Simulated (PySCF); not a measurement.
One ligand changed at a time: L-Ag-X. Isolated molecules, 0 K electronic values unless said otherwise. One relaxed conformer stands for each flexible species; it need not be the lowest. Multiplicities are imposed; where one is given, others were not computed.

All values below come from PBE-D3(BJ)/def2-TZVP // r2SCAN-D4/def2-SVP (PySCF). All candidates: neutral, multiplicity 1. 

| Quantity | Result |
|---|---|
| LUMO | -1.82 eV |
| dipole moment | 8.76 D |
| HOMO–LUMO gap | 3.76 eV |

Problem. Which member has these values?
A. [Ag(CO)(CN)]
B. [Ag(CO)(H)]
C. [Ag(NH3)(F)]
D. [Ag(C2H4)(CN)]

Solution. C, [Ag(NH3)(F)]. The others give [Ag(CO)(CN)]: -4.05 eV, 7.36 D, 3.06 eV; [Ag(C2H4)(CN)]: -3.29 eV, 8.80 D, 3.35 eV; [Ag(CO)(H)]: -3.37 eV, 3.40 D, 2.53 eV
